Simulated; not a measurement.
The gradient vanishes at this geometry of TiH4 (point group D4h).

```xyz
5

Ti     0.0000     0.0000     0.0000
H      1.7411     0.0000     0.0000
H      0.0000     1.7411     0.0000
H     -1.7411     0.0000     0.0000
H      0.0000    -1.7411     0.0000
```
Charge 0, spin multiplicity 1.

### Question
Minimum or saddle, according to frozen-core MP2/def2-TZVP, restricted as run?

### Answer
Saddle of order 4, 1310i, 991i, 959i, 959i cm⁻¹. Modes (cm⁻¹): 1310i, 991i, 959i, 959i, 694, 1648, 1648, 1832, 1842. The lowest imaginary mode moves mainly H2, H3, H4, H5. Stepping along it and relaxing lowers the energy by 60.5 kcal/mol: the bonds are kept, in a shape that is tetrahedral (that point against this one: H–Ti 1.68 against 1.74 Å; sorted bond angles differing by up to 71°), and the point group is then Td (minimum). Frozen core orbitals: 5, fewer than the noble-gas cores hold.
